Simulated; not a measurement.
The same path of H₆OSi₃ (10 atoms, charge 0, multiplicity 1) was run 3 times with different band settings. Lost on the way: Si4–H10. Made: O1–H10.

Computed with UKS revPBE-D4/STO-3G.

Relaxed end points:

```xyz
10
Properties=species:S:1:pos:R:3
O -0.229 1.607 -0.085
Si -0.990 0.309 -1.016
Si 0.197 -1.291 0.070
Si 0.859 0.687 0.963
H -0.752 0.497 -2.453
H -2.448 0.337 -0.841
H 1.177 -2.049 -0.704
H -0.538 -2.211 0.932
H 0.557 0.952 2.376
H 2.250 1.111 0.761
```

```xyz
10
Properties=species:S:1:pos:R:3
O 0.154 1.461 0.167
Si -0.700 0.244 -0.890
Si 0.277 -1.408 0.308
Si 1.442 0.404 1.262
H -0.260 0.577 -2.250
H -2.104 0.661 -0.805
H 0.916 -2.303 -0.659
H -0.777 -2.216 0.928
H 0.436 0.446 2.382
H 0.701 2.084 -0.440
```

Common settings: movable images 7; climbing image yes; spring 5.0 eV/Å²; optimiser quadratic models (default); start path through a guess of the saddle point; iteration limit 60; end points relaxed.

| run | force threshold |
| --- | --- |
| 1 | 0.03 eV/Å |
| 2 | 0.5 eV/Å |
| 3 | 0.2 eV/Å |

Q: What does each run give, and how far can it be trusted?

A: Run 1: converged after 13 iterations, highest image 2.779 eV above the first end. Neighbouring images differ by up to 1.4 eV, so the band resolves the path poorly. A vibrational analysis at the climbing image gives one clearly imaginary mode, 1156i cm⁻¹: a first-order saddle point.
Run 2: converged after 10 iterations, highest image 2.773 eV above the first end. The threshold of 0.5 eV/Å is loose, so the images may lie well off the minimum-energy path. Neighbouring images differ by up to 1.3 eV, so the band resolves the path poorly. The order of the stationary point at the top wasn't checked.
Run 3: converged after 9 iterations, highest image 2.789 eV above the first end. The threshold of 0.2 eV/Å is loose, so the images may lie well off the minimum-energy path. Neighbouring images differ by up to 1.4 eV, so the band resolves the path poorly. The order of the stationary point at the top wasn't checked.
The orbitals stay closed-shell, which can raise the energy where a bond breaks towards radicals; this wasn't checked here. Limits of this set-up: minimal basis.

Wall time of the runs: revPBE-D4/STO-3G relaxation (2 runs, 10 atoms), 19 to 28 s each; revPBE-D4/STO-3G vibrational analysis, 59 s; revPBE-D4/STO-3G path search (3 runs, 10 atoms), 1.7 to 2.3 min each. They ran on one thread of Intel Xeon 6975P-C (Granite Rapids). Launch command: `dft run input.yaml --threads 1 --pin off --max-ram 2048MiB --backend cpu --events-out ev --progress --plain --runs-dir out`. This isn't a like-for-like benchmark. The hosts were shared, so the times are rough. The program was a development build.
